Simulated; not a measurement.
Reactions of `CC(C)C(N)=O`.

Program: an electronic-structure code. Geometries: PBE0-D4/def2-TZVP. ΔE: electronic, gas phase. CCSD(T)/CBS is the MP2 limit (def2-TZVPP, def2-QZVPP) plus CCSD(T) − MP2 in def2-TZVPP, frozen cores. This one scheme is used for every species. DFT in def2-TZVPP. def2 core potentials past Kr. For Sn outer-core shells are correlated without core-valence functions, which leaves a few kJ/mol of doubt a bond. Each species was taken in one conformer, which may not be the lowest.

```json
{"reaction": "`CC(C)C(N)=O` + `BNC(C)C` → `BN(C(C)C)C(C)C` + `NC=O`", "B2PLYP (kJ/mol)": "55", "PBE0-D4 (kJ/mol)": "51", "CCSD(T)/CBS(def2) (kJ/mol)": "48"}
{"reaction": "`CC(C)C(N)=O` + `CC(C)=O` → `CC(=O)CC(=O)C(C)C` + NH₃", "B2PLYP (kJ/mol)": "54", "PBE0-D4 (kJ/mol)": "52", "CCSD(T)/CBS(def2) (kJ/mol)": "41"}
{"reaction": "`CC(C)C(N)=O` + `OB(O)F` → `COB(O)F` + `CCC(N)=O`", "B2PLYP (kJ/mol)": "53", "PBE0-D4 (kJ/mol)": "57", "CCSD(T)/CBS(def2) (kJ/mol)": "61"}
{"reaction": "`CC(C)C(N)=O` + `[NH2][Sn][OH]` → `C[O][Sn][NH2]` + `CCC(N)=O`", "B2PLYP (kJ/mol)": "54", "PBE0-D4 (kJ/mol)": "56", "CCSD(T)/CBS(def2) (kJ/mol)": "61"}
{"reaction": "`CC(C)C(N)=O` + NH₃ → `NC(N)=O` + `CCC`", "B2PLYP (kJ/mol)": "-23", "PBE0-D4 (kJ/mol)": "-23", "CCSD(T)/CBS(def2) (kJ/mol)": "-12"}
{"reaction": "`CC(C)C(N)=O` + `N[SiH3]` → `NC(=O)N[SiH3]` + `CCC`", "B2PLYP (kJ/mol)": "-31", "PBE0-D4 (kJ/mol)": "-33", "CCSD(T)/CBS(def2) (kJ/mol)": "-25"}
{"reaction": "`CC(C)C(N)=O` + `BSC(O)O` → `BSC(O)OC` + `CCC(N)=O`", "B2PLYP (kJ/mol)": "40", "PBE0-D4 (kJ/mol)": "43", "CCSD(T)/CBS(def2) (kJ/mol)": "46"}
{"reaction": "`CC(C)C(N)=O` + HCl → `CC(C)Cl` + `NC=O`", "B2PLYP (kJ/mol)": "28", "PBE0-D4 (kJ/mol)": "32", "CCSD(T)/CBS(def2) (kJ/mol)": "34"}
{"reaction": "`CC(C)C(N)=O` + `B1N[SiH2]1` → `CN1B[SiH2]1` + `CCC(N)=O`", "B2PLYP (kJ/mol)": "19", "PBE0-D4 (kJ/mol)": "20", "CCSD(T)/CBS(def2) (kJ/mol)": "25"}
```

Largest T1 diagnostic: 0.017, for `C[O][Sn][NH2]`.

Wall times of runs on species here (2 to 24 atoms): PBE0-D4/def2-TZVPP single point (22 runs), 0.2 to 6 s each on 2 to 4 threads, plus one NVIDIA H100 GPU for 4 of the runs; PBE0-D4/def2-TZVP vibrational analysis (17 runs), 1.5 s to 3.4 min each on 2 to 4 threads, plus one NVIDIA H100 GPU for one of the runs. They ran on various AMD EPYC and Arm Neoverse processors (where recorded). Some hosts and some GPUs were shared, and the program was a development build.
